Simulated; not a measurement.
C6H22Si6, a cluster cut from zinc blende SiC (hydrogen-capped), relaxed as a singlet with RKS PBE-D4/def2-SVP, starting from the GFN2-xTB geometry. Force threshold 0.03 eV/Å.

Start:

Cartesian coordinates in Å:
```
Si 0.578 -1.970 2.662
Si 0.310 2.203 0.913
Si 1.229 -3.120 -0.257
Si 0.944 1.086 -1.927
Si -0.766 -0.669 0.091
Si -1.096 3.510 -1.624
C 1.039 -3.478 1.600
C 0.611 0.631 -0.112
C -0.965 -1.153 1.921
C -1.221 3.085 0.222
C -0.340 -2.252 -0.876
C -0.586 1.973 -2.613
H 1.698 -1.018 2.707
H 0.303 -2.407 4.045
H 1.478 3.097 0.823
H 0.116 1.894 2.342
H 2.412 -2.279 -0.494
H 1.424 -4.389 -0.985
H 2.113 1.979 -2.018
H 1.251 -0.105 -2.738
H -2.065 -0.148 -0.405
H -0.099 4.574 -1.818
H -2.393 4.017 -2.114
H 1.964 -3.913 1.977
H 0.275 -4.244 1.732
H 1.527 0.177 0.272
H -1.217 -0.271 2.506
H -1.810 -1.832 2.018
H -1.398 3.999 0.786
H -2.093 2.454 0.388
H -0.225 -2.015 -1.931
H -1.180 -2.943 -0.810
H -0.404 2.259 -3.647
H -1.416 1.269 -2.636
```

```json
{"step": "1", "energy (eV)": "-53796.7203", "largest force component (eV/Å)": "0.910", "SCF passes": "20"}
{"step": "2", "energy (eV)": "-53796.9307", "largest force component (eV/Å)": "0.282", "SCF passes": "19"}
{"step": "3", "energy (eV)": "-53796.9487", "largest force component (eV/Å)": "0.144", "SCF passes": "21"}
{"step": "4", "energy (eV)": "-53796.9516", "largest force component (eV/Å)": "0.011", "SCF passes": "21"}
```

Force components are those of the run's own axes.

End:

| atom | x (Å) | y (Å) | z (Å) |
| --- | --- | --- | --- |
| Si1 | 0.575 | -1.975 | 2.652 |
| Si2 | 0.294 | 2.193 | 0.908 |
| Si3 | 1.223 | -3.117 | -0.248 |
| Si4 | 0.926 | 1.080 | -1.923 |
| Si5 | -0.763 | -0.678 | 0.096 |
| Si6 | -1.087 | 3.510 | -1.622 |
| C7 | 1.044 | -3.485 | 1.604 |
| C8 | 0.610 | 0.619 | -0.108 |
| C9 | -0.970 | -1.155 | 1.921 |
| C10 | -1.231 | 3.086 | 0.222 |
| C11 | -0.345 | -2.254 | -0.875 |
| C12 | -0.596 | 1.971 | -2.618 |
| H13 | 1.719 | -0.991 | 2.649 |
| H14 | 0.333 | -2.382 | 4.085 |
| H15 | 1.492 | 3.105 | 0.812 |
| H16 | 0.101 | 1.857 | 2.367 |
| H17 | 2.415 | -2.217 | -0.465 |
| H18 | 1.473 | -4.391 | -1.018 |
| H19 | 2.122 | 1.995 | -2.010 |
| H20 | 1.241 | -0.150 | -2.739 |
| H21 | -2.059 | -0.097 | -0.423 |
| H22 | -0.028 | 4.568 | -1.801 |
| H23 | -2.391 | 4.072 | -2.134 |
| H24 | 1.984 | -3.933 | 1.990 |
| H25 | 0.250 | -4.255 | 1.730 |
| H26 | 1.549 | 0.161 | 0.282 |
| H27 | -1.237 | -0.262 | 2.525 |
| H28 | -1.821 | -1.866 | 2.004 |
| H29 | -1.409 | 4.018 | 0.800 |
| H30 | -2.121 | 2.437 | 0.371 |
| H31 | -0.235 | -2.024 | -1.956 |
| H32 | -1.199 | -2.961 | -0.781 |
| H33 | -0.408 | 2.261 | -3.674 |
| H34 | -1.452 | 1.261 | -2.624 |

By distances, no bond broke or formed. The bond that changes most is Si1–H13, from 1.47 to 1.51 Å (atoms count from 1).

No frequencies were taken in this run, so the end may be a saddle point.

It took 15 s on 2 threads of AMD EPYC 7R13 on a shared host and a share (18 GiB) of an NVIDIA H100 80GB HBM3.
